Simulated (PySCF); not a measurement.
Compound: C9H10N2.
Bonds: C1–C2, C2–N3, N3–N4 (aromatic), N4–C5 (aromatic), C5–C6 (aromatic), C6–C7 (aromatic), C7–C8 (aromatic), C8–C9 (aromatic), C9–C10 (aromatic), C10–C11 (aromatic), N3–C11 (aromatic), C6–C11 (aromatic). Hydrogens: H12, H13, H14 on C1; H15, H16 on C2; H17 on C5; H18 on C7; H19 on C8; H20 on C9; H21 on C10.

Computed geometry: GFN2-xTB, gas phase.

Give the optimised bond lengths and angles.

```tsv
bond	length (Å)	order
C1–C2	1.528	single
C2–N3	1.436	single
N3–N4	1.339	aromatic
N4–C5	1.309	aromatic
C5–C6	1.417	aromatic
C6–C7	1.397	aromatic
C7–C8	1.373	aromatic
C8–C9	1.403	aromatic
C9–C10	1.375	aromatic
C10–C11	1.394	aromatic
N3–C11	1.358	aromatic
C6–C11	1.418	aromatic
C1–H12, C1–H13, C1–H14	1.087	single
C2–H15, C2–H16	1.093	single
C5–H17	1.072	single
C7–H18	1.080	single
C8–H19	1.080	single
C9–H20	1.080	single
C10–H21	1.080	single
```

Bonds in one row agree within 0.01 Å and their mean is given. Orders are formal, as drawn. A selection of angles:
```tsv
angle	degrees
C1–C2–N3	111.7
C2–N3–N4	120.5
C2–N3–C11	128.2
N4–N3–C11	111.2
N3–N4–C5	107.9
N4–C5–C6	110.7
C5–C6–C7	136.2
C5–C6–C11	103.8
C7–C6–C11	119.9
C6–C7–C8	118.0
C7–C8–C9	121.5
C8–C9–C10	121.8
C9–C10–C11	117.1
N3–C11–C10	132.1
N3–C11–C6	106.3
C6–C11–C10	121.6
```

Torsions: C1–C2–N3–N4 -94° (anticlinal). The mirror-image conformer, all signs reversed, is as good.

The 6-membered ring C6–C7–C8–C9–C10–C11 has internal angles of 117.1° to 121.8° (sum 720°, against 720° for a flat polygon); it is planar, 0.00 Å rms from its mean plane, widest ring torsion 0°. N4 (pyridine-type nitrogen) is bent (angle 107.9°). N3 (pyrrole-type nitrogen) is planar (angles 128.2°, 120.5° and 111.2°, sum 359.9°, 0.02 Å off the plane of its three neighbours). The 5-membered ring N3–N4–C5–C6–C11 has internal angles of 103.8° to 111.2° (sum 540°, against 540° for a flat polygon); it is planar, 0.00 Å rms from its mean plane, widest ring torsion 0°. The 3 C–N bonds span 1.309 Å (N4–C5, aromatic) to 1.436 Å (C2–N3, drawn single), a spread of 0.127 Å. The 8 C–C bonds span 1.373 Å (C7–C8, aromatic) to 1.528 Å (C1–C2, drawn single), a spread of 0.155 Å. Of the pairs four or more bonds apart, C10···H15 is among the closest relative to their van der Waals radii: 2.96 Å, 102 % of the sum of Bondi's values.

Point group: C1 (no symmetry element, even within 0.4 Å). Not checked by GFN2-xTB frequencies. One conformer, not necessarily the lowest.

The PBE0/pcSseg-1 NMR shielding run behind this (21 atoms in its input) needed 56 s of wall time on one thread (processor not recorded).
